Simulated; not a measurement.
Reaction (formal exchange of groups at the Si–Si bond): `B[SiH2][SiH](C)F` + `CCF` → `B[SiH2]C` + `C[SiH](F)CF`

Computed with an electronic-structure code on PBE0-D4/def2-TZVP structures; ΔE is electronic, products minus reactants. CBS: MP2 limit from def2 TZ/QZ plus the TZ coupled-cluster correction, frozen cores. One conformer a species, not always the lowest.

`B[SiH2][SiH](C)F`:

Cartesian coordinates in Å:
```
B 0.636 2.163 -1.581
Si -0.707 1.041 -0.636
Si 0.544 -0.746 0.265
C -0.447 -1.788 1.445
F 1.810 -0.140 1.056
H 0.982 1.889 -2.692
H 1.186 3.069 -1.028
H -1.421 1.714 0.486
H -1.714 0.402 -1.532
H 1.092 -1.588 -0.834
H 0.169 -2.590 1.859
H -1.294 -2.241 0.922
H -0.836 -1.187 2.269
```

`CCF`:

Z-matrix (Å, degrees):
```
C
C 1 1.504
H 1 1.092 2 110.8
H 1 1.093 2 109.9 3 119.7
H 1 1.091 2 110.8 3 -120.6
F 2 1.386 1 110.1 3 60.3
H 2 1.094 1 111.6 3 179.4
H 2 1.094 1 111.6 3 -58.8
```

`B[SiH2]C`:

```xyz
10

B    -1.778    0.394   -0.357
Si    0.086    0.548    0.379
C     1.269   -0.831   -0.086
H    -2.131   -0.480   -1.095
H    -2.596    1.218   -0.062
H    -0.014    0.648    1.868
H     0.628    1.860   -0.095
H     1.379   -0.896   -1.171
H     2.258   -0.666    0.347
H     0.899   -1.795    0.272
```

`C[SiH](F)CF`:

Z-matrix (Å, degrees):
```
C
Si 1 1.850
H 1 1.093 2 109.6
H 1 1.093 2 111.1 3 119.5
H 1 1.092 2 111.2 3 -119.6
F 2 1.606 1 110.1 3 -176.2
C 2 1.889 1 111.4 3 -58.9
H 2 1.484 1 111.8 3 64.3
F 7 1.396 2 108.5 1 58.5
H 7 1.095 2 112.3 1 178.1
H 7 1.096 2 111.8 1 -60.7
```

| species | CCSD(T)/CBS(def2) energy (Eh) |
| --- | --- |
| `B[SiH2][SiH](C)F` | -745.64707 |
| `CCF` | -178.90141 |
| `B[SiH2]C` | -356.10068 |
| `C[SiH](F)CF` | -568.44952 |

Question: Work out ΔE.

Answer: ΔE = (-356.10068) + (-568.44952) − (-745.64707) − (-178.90141) = -0.00172 Eh = -0.05 eV.

Largest T1 diagnostic among the species: 0.013.

From PBE to PBE0 (25 % exact exchange), in def2-TZVPP and without D4, ΔE moves by −0.04 eV.

Wall times of runs on species here (8 to 13 atoms): PBE0-D4/def2-TZVPP single point (4 runs), 1.6 to 3.1 s each; PBE0-D4/def2-TZVP relaxation (4 runs), 9.5 s to 1.9 min each; PBE0-D4/def2-TZVP vibrational analysis (3 runs), 30 s to 2.6 min each; CCSD(T)/def2-TZVPP single point (4 runs), 9.5 s to 2.8 min each. They ran on 2 to 4 threads of AMD EPYC 7B13 or Arm Neoverse V2 (where recorded). Some hosts were shared with other jobs. The program was a development build.
